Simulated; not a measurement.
The gradient vanishes at this geometry of C3H9O3Si (point group Cs).

```xyz
16

C      0.5241     1.9216    -1.8702
O      0.8523     1.2617    -0.6785
Si     0.1566    -0.1276    -0.1380
C     -1.6716     0.0156     0.1960
O      0.2119    -1.3473    -1.3013
O      1.0547    -0.5084     1.1867
C      0.9380    -1.6887     1.9326
H      1.3324     2.6265    -2.1173
H      0.4093     1.2214    -2.7163
H     -0.4117     2.5014    -1.7718
H     -2.0914    -0.9256     0.5808
H     -2.2314     0.2957    -0.7086
H     -1.8248     0.7998     0.9555
H      1.8423    -1.8078     2.5485
H      0.0674    -1.6576     2.6128
H      0.8418    -2.5807     1.2889
```
Charge 0, spin multiplicity 2.

Minimum or saddle, according to PBE0/def2-SVP, unrestricted?

Minimum. Vibrational wavenumbers (cm⁻¹): 57, 65, 80, 84, 113, 120, 155, 199, 215, 314, 327, 350, 640, 708, 750, 792, 876, 902, 1168, 1181, 1182, 1183, 1226, 1238, 1257, 1412, 1427, 1473, 1476, 1477, 1478, 1479, 1481, 3019, 3021, 3061, 3101, 3102, 3142, 3142, 3165, 3178. Another start of this set ends 22.9 kcal/mol lower at this level ([CH2]O[Si@](C)(O)OC; C1). At this point <S²> = 0.75.
